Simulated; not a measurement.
Two isomers of C2H8SSi2: A = `[SiH3][SiH2]CC=S`, B = `C[SiH]([SiH3])C=S`.

Calculated with an electronic-structure code (gas phase, PBE0-D4/def2-TZVP geometries, no zero-point term in ΔE). CCSD(T)/CBS is the MP2 limit (def2-TZVPP, def2-QZVPP) plus CCSD(T) − MP2 in def2-TZVPP, frozen cores. DFT in def2-TZVPP. B3LYP here is the variant with VWN-RPA as its local correlation; programs differ in this. Each species was taken in one conformer, which may not be the lowest.

A:

Z-matrix (Å, degrees):
```
Si
Si 1 2.341
H 1 1.490 2 107.6
H 1 1.484 2 112.0 3 119.2
H 1 1.486 2 110.1 3 -118.2
C 2 1.912 1 111.2 3 168.6
H 2 1.490 1 110.5 3 49.6
H 2 1.489 1 110.9 3 -70.3
C 6 1.468 2 108.5 1 64.4
H 6 1.094 2 107.4 1 -174.1
H 6 1.092 2 106.3 1 -55.8
S 9 1.616 6 125.8 2 -88.1
H 9 1.093 6 115.1 2 88.5
```

B:

Z-matrix (Å, degrees):
```
C
Si 1 1.865
H 1 1.092 2 110.4
H 1 1.092 2 110.6 3 120.3
H 1 1.091 2 110.4 3 -119.3
Si 2 2.348 1 112.6 3 179.2
C 2 1.881 1 111.4 3 60.9
H 2 1.493 1 111.8 3 -59.0
H 6 1.488 2 109.7 1 -56.6
H 6 1.488 2 110.4 1 -176.4
H 6 1.489 2 110.6 1 63.3
S 7 1.614 2 123.9 1 16.5
H 7 1.095 2 117.6 1 -165.9
```

(1) Which is lower in electronic energy at CCSD(T)/CBS, and by how much? (Best estimate.)

(2) Give E(B) − E(A) in kJ/mol with HF/def2-TZVPP, CCSD(T)/def2-TZVPP, MP2/def2-TZVPP, CCSD/def2-TZVPP, PBE-D4, PBE0-D4, B3LYP-D4. (An estimate is asked.)

Largest T1 diagnostic: 0.016.

Results:

(1) Computed: B, by 18.4 kJ/mol.

(2) Computed: HF/def2-TZVPP -15.9, CCSD(T)/def2-TZVPP -17.5, MP2/def2-TZVPP -15.8, CCSD/def2-TZVPP -18.0, PBE-D4 -14.4, PBE0-D4 -13.6, B3LYP-D4 -15.9. None reverses the order clearly.

Wall-clock times of runs on species here (13 atoms): PBE-D4/def2-TZVPP single point (2 runs), 3 to 4.4 s each; PBE0-D4/def2-TZVPP single point (2 runs), 3.9 to 6.5 s each; B3LYP-D4/def2-TZVPP single point (2 runs), 6 to 10 s each; MP2/def2-QZVPP single point (2 runs), 30 to 52 s each; PBE0-D4/def2-TZVP relaxation (2 runs), 46 to 70 s each; CCSD(T)/def2-TZVPP single point (2 runs), 3.5 to 6 min each. They ran on 4 threads of Arm Neoverse V1 or Arm Neoverse V2. The hosts were shared with other jobs. The program was a development build.
